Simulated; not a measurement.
SiHMe2Cl (C2H7ClSi). The state is a triplet with charge 0. Geometry r2SCAN-D4/def2-SVP, that of the neutral singlet; atoms count from 1.

```tsv
atom	x (Å)	y (Å)	z (Å)
Si1	-0.331	0.590	0.128
H2	-0.054	2.017	-0.206
C3	1.013	-0.105	1.221
H4	1.098	0.466	2.158
H5	1.988	-0.067	0.706
H6	0.801	-1.155	1.479
C7	-0.563	-0.418	-1.428
H8	-1.381	-0.016	-2.044
H9	-0.803	-1.464	-1.181
H10	0.359	-0.410	-2.033
Cl11	-2.127	0.563	1.199
```

At PBE0-D4/def2-TZVP a singlet of charge 0 lies 7.47 eV below the triplet at the same geometry.

Estimate the Mulliken populations from the PBE0/def2-TZVP orbitals of the program.


| atom | charge (e) | spin (α − β) |
| --- | --- | --- |
| Si1 | -0.17 | 1.07 |
| H2 | 0.12 | 0.27 |
| C3 | -0.43 | 0.00 |
| H4 | 0.15 | 0.00 |
| H5 | 0.16 | 0.01 |
| H6 | 0.14 | 0.02 |
| C7 | -0.43 | 0.00 |
| H8 | 0.15 | 0.00 |
| H9 | 0.14 | 0.02 |
| H10 | 0.16 | 0.01 |
| Cl11 | 0.02 | 0.59 |
Mulliken values and Mayer orders depend strongly on the basis.

Where does the spin sit?

Summed by element: Si 1.07, H 0.34, C 0.01, Cl 0.59, of 2 unpaired in all. Largest on single atoms: Si1 1.07, Cl11 0.59, H2 0.27.

And the Mayer bond orders between bonded heavy atoms (over 0.3)?

Si1–C3 0.93 (1.87 Å); Si1–C7 0.93 (1.87 Å); Si1–Cl11 0.83 (2.09 Å).
